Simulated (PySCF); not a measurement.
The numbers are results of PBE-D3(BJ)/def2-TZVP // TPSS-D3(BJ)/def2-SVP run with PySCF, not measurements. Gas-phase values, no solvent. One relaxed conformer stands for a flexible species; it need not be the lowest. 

Reference species: [Zn(F)2] (neutral, multiplicity 1).

mean distance from the central atom to its bonded neighbours: 1.736 Å
charge on the central atom (meta-Löwdin): 1.37 e
coordination number: 2

Changed species: [Zn(N(CH3)2)2] (2 of 2 F replaced by N(CH3)2; the reference has 0 of 2 F replaced by N(CH3)2).

**Question.** Give the shifts of the mean distance from the central atom to its bonded neighbours, charge on the central atom (meta-Löwdin) and coordination number.

**Answer.** the mean distance from the central atom to its bonded neighbours rises by 0.079 Å, to 1.815 Å; the charge on the central atom (meta-Löwdin) decreases by 0.30 e, to 1.07 e; the coordination number is nearly the same.
